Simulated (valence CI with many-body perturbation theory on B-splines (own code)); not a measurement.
Level structure of Bh⁹³⁺

Method: relativistic CI+MBPT: four valence electrons over a frozen Dirac-Fock core [Ne], a basis of 11 s, 11 p, 9 d, 7 f, 5 g, 2 h, 1 i functions for each j, with the one-electron correlation potential Σ1, the two-electron term Σ2, the three-electron term Σ3, Breit, model QED; selected CI, second order for the rest (own B-spline code, finite nucleus).

No measured spectrum was set against this ion. As an estimate, large intervals hold to a few tenths of a per cent, small ones and those within an open d or f shell to about a per cent.

Levels 46 to 77 of 77, with energies above the lowest level, (3s^2 3p1/2^2) J=0. "Leading %" is the weight of the configuration and term that name the level; weights of strongly mixed levels are sums over their largest components and can fall short. In the jj column 3d3/2^4 stands for four electrons in 3d with j = 3/2. Lifetimes count E1, E2, E3, M1 and M2 decay at the calculated energies, and are blank where another channel may lead or the interval is too uncertain; long ones can be off by a factor of two.

| No. | Configuration | Term | J | E (eV) | Leading % | Lifetime | Second component | Leading jj |
| --- | --- | --- | --- | --- | --- | --- | --- | --- |
| 46 | 3s²3d² | ³P | 0 | 5474.1 | 33 | 3.13 fs | 33 % 3s3p²3d ³P | 3s^2 3d3/2^2 (53 %) |
| 47 | 3s²3p3d | ¹P° | 1 | 5486.7 | 61 | 307 fs | 28 % 3s²3p3d ³P° | 3s^2 3p3/2 3d5/2 (99 %) |
| 48 | 3s3p3d² | ⁵G° | 2 | 5596.1 | 34 | 228 fs | 24 % 3s3p3d² ³F° | 3s 3p1/2 3d3/2^2 (74 %) |
| 49 | 3p³3d | ³P° | 0 | 5631.1 | 32 | 146 fs | 14 % 3p³3d ⁵D° | 3p1/2^2 3p3/2 3d3/2 (64 %) |
| 50 | 3s3p3d² | ³G° | 3 | 5633.1 | 14 | 1.03 ps | 14 % 3s3p3d² ⁵G° | 3s 3p1/2 3d3/2^2 (73 %) |
| 51 | 3s3p3d² | ⁵G° | 2 | 5636.7 | 18 | 27.8 fs | 14 % 3p³3d ³D° | 3p1/2^2 3p3/2 3d3/2 (55 %) |
| 52 | 3p³3d | ³D° | 1 | 5645.1 | 28 | 50.7 fs | 22 % 3p³3d ³P° | 3p1/2^2 3p3/2 3d3/2 (80 %) |
| 53 | 3p³3d | ³F° | 3 | 5664.1 | 20 | 10.1 fs | 16 % 3p³3d ³G° | 3p1/2^2 3p3/2 3d3/2 (72 %) |
| 54 | 3s3p²3d | ⁵D | 4 | 5681.3 | 45 | 1.97 ps | 35 % 3s3p²3d ⁵F | 3s 3p1/2 3p3/2 3d5/2 (99 %) |
| 55 | 3s3p3d² | ³D° | 1 | 5705.0 | 33 | 8.88 fs | 20 % 3s3p3d² ⁵F° | 3s 3p1/2 3d3/2^2 (98 %) |
| 56 | 3s3p3d² | ³P° | 0 | 5708.8 | 34 | 6.81 fs | 28 % 3s3p3d² ⁵D° | 3s 3p1/2 3d3/2^2 (64 %) |
| 57 | 3s3p²3d | ³P | 2 | 5714.8 | 34 | 85.7 fs | 17 % 3s3p²3d ⁵P | 3s 3p1/2 3p3/2 3d5/2 (96 %) |
| 58 | 3s3p²3d | ³G | 5 | 5716.9 | 65 | 16.8 ps | 35 % 3s3p²3d ⁵F | 3s 3p1/2 3p3/2 3d5/2 (100 %) |
| 59 | 3s3p3d² | ³P° | 1 | 5718.9 | 14 | 6.49 fs | 10 % 3s3p3d² ⁵F° | 3s 3p1/2 3d3/2^2 (82 %) |
| 60 | 3s3p3d² | ³D° | 2 | 5725.3 | 15 | 5.05 fs | 13 % 3s3p3d² ⁵F° | 3s 3p1/2 3d3/2^2 (81 %) |
| 61 | 3s3p²3d | ³F | 3 | 5729.3 | 36 | 262 fs | 35 % 3s3p²3d ⁵P | 3s 3p1/2 3p3/2 3d5/2 (99 %) |
| 62 | 3s3p²3d | ³D | 3 | 5745.6 | 58 | 90.1 fs | 15 % 3s3p²3d ³F | 3s 3p1/2 3p3/2 3d5/2 (95 %) |
| 63 | 3s3p²3d | ³P | 1 | 5751.6 | 32 | 238 fs | 28 % 3s3p²3d ³D | 3s 3p1/2 3p3/2 3d5/2 (99 %) |
| 64 | 3s3p²3d | ³F | 4 | 5753.5 | 41 | 132 fs | 31 % 3s3p²3d ¹G | 3s 3p1/2 3p3/2 3d5/2 (95 %) |
| 65 | 3s3p²3d | ¹D | 2 | 5759.8 | 34 | 60.4 fs | 16 % 3s3p²3d ³P | 3s 3p1/2 3p3/2 3d5/2 (97 %) |
| 66 | 3s3p²3d | ³D | 3 | 5767.3 | 30 | 21.0 fs | 18 % 3s²3d² ³F | 3s 3p1/2 3p3/2 3d5/2 (81 %) |
| 67 | 3s3p²3d | ³F | 4 | 5770.2 | 49 | 36.4 fs | 20 % 3s3p²3d ³G | 3s 3p1/2 3p3/2 3d5/2 (82 %) |
| 68 | 3s3p²3d | ³P | 1 | 5774.8 | 20 | 44.4 fs | 18 % 3s²3d² ³P | 3s 3p1/2 3p3/2 3d5/2 (81 %) |
| 69 | 3s²3d² | ³P | 2 | 5793.1 | 15 | 80.0 fs | 13 % 3s3p²3d ¹D | 3s 3p1/2 3p3/2 3d5/2 (69 %) |
| 70 | 3s3p²3d | ³F | 3 | 5796.0 | 21 | 14.2 fs | 20 % 3s3p²3d ¹F | 3s 3p1/2 3p3/2 3d5/2 (81 %) |
| 71 | 3s3p²3d | ³D | 1 | 5797.0 | 29 | 129 fs | 22 % 3s3p²3d ³S | 3s 3p1/2 3p3/2 3d5/2 (92 %) |
| 72 | 3s3p²3d | ³P | 0 | 5800.7 | 54 | 127 fs | 41 % 3s3p²3d ¹S | 3s 3p1/2 3p3/2 3d5/2 (97 %) |
| 73 | 3s3p²3d | ³D | 2 | 5814.8 | 33 | 9.55 fs | 27 % 3s3p²3d ³P | 3s 3p1/2 3p3/2 3d5/2 (99 %) |
| 74 | 3s²3d² | ³F | 3 | 5850.6 | 57 | 5.96 fs | 13 % 3s3p²3d ³F | 3s^2 3d3/2 3d5/2 (57 %) |
| 75 | 3s²3d² | ¹G | 4 | 5860.3 | 60 | 7.10 fs | 18 % 3s²3d² ³F | 3s^2 3d3/2 3d5/2 (78 %) |
| 76 | 3s²3d² | ³P | 2 | 5864.0 | 33 | 5.92 fs | 16 % 3s²3d² ¹D | 3s^2 3d3/2 3d5/2 (65 %) |
| 77 | 3s²3d² | ³P | 1 | 5870.8 | 73 | 6.22 fs | 10 % 3s3p²3d ³P | 3s^2 3d3/2 3d5/2 (73 %) |

Run time: the calculation behind this took 3.2 min of wall time on one thread of Arm Neoverse V2. The host was shared, so the time is rough.
